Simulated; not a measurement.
All-electron atom: Ne2+ in [He] 2s2 2p4 (the NIST ground configuration). Calculated with a radial shooting solver on a logarithmic mesh with Libxc functionals: scalar-relativistic Kohn-Sham, XLYP, spin-polarised, spherical densities, finite nucleus; open shells are filled with parallel spins first; Fermi nuclear charge, rms radius 3.0055 fm.

X-ray form factor f0, the Fourier transform of the density (f0(0) = 8):

sin(theta)/lambda (1/angstrom)  f0 (electrons)
0.05                                     7.908
0.1                                      7.643
0.15                                     7.232
0.2                                      6.717
0.25                                     6.141
0.3                                      5.546
0.4                                      4.420
0.5                                      3.496
0.6                                      2.807
0.8                                      1.995
1                                        1.620
1.25                                     1.384
1.5                                      1.222
2                                        0.934

The run behind this took 0.15 s (wall time) on one thread (processor not recorded).
